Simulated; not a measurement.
One start relaxed at several levels (unnamed code in def2-SVP; PBE unrestricted, r2SCAN unrestricted, PBE0 unrestricted): Ge(OMe)4, multiplicity 1.

```xyz
21

C     -0.7975    -2.3692    -1.3600
O     -0.6590    -0.9060    -1.3416
Ge     0.0719    -0.0118     0.0358
O     -0.3798     1.6351    -0.3484
C     -1.6476     2.1219    -0.8713
O     -0.6350    -0.7505     1.4315
C     -0.2444    -0.4867     2.7910
O      1.7633    -0.0404     0.1685
C      2.6936     0.7425    -0.5262
H     -1.6622    -2.5472    -2.0546
H     -1.0182    -2.7635    -0.3588
H      0.0643    -2.8055    -1.7473
H     -2.2926     2.5076    -0.0678
H     -2.1591     1.3620    -1.4203
H     -1.3868     2.9195    -1.5832
H      0.8052    -0.5831     2.9394
H     -0.5801     0.4835     3.0908
H     -0.7592    -1.2294     3.3957
H      2.6443     0.4438    -1.6156
H      2.4767     1.7781    -0.4442
H      3.7024     0.4994    -0.1135
```
Charge 0, spin multiplicity 1.

Bonds are judged by distance (1.2 times the sum of covalent radii, 1.32 for bridging hydrogen, 1.5 where pieces are held stiffly; atoms across a flat four-ring of two O, N, S or halogen bridges, and doubly bridged s-block atoms, are not joined).

| level | first stationary point | lowering from it (kcal/mol) | final structure | C–O bonds (Å) | Ge–O bonds (Å) | C–H bonds (Å) | lowest mode (cm⁻¹) | rough cost (core-s, shared machine) |
|---|---|---|---|---|---|---|---|---|
| PBE | minimum | 0.0 | same bonds, tetrahedral | 1.424 | 1.781 | 1.110 to 1.114 | 36 | 1000 |
| r2SCAN | minimum | 0.0 | same bonds, tetrahedral | 1.419 | 1.759 | 1.101 to 1.106 | 38 | 2000 |
| PBE0 | minimum | 0.0 | same bonds, tetrahedral | 1.408 | 1.754 | 1.101 to 1.105 | 38 | 3000 |

No other multiplicity that converged ends lower. At the end point <S²> = 0.00.
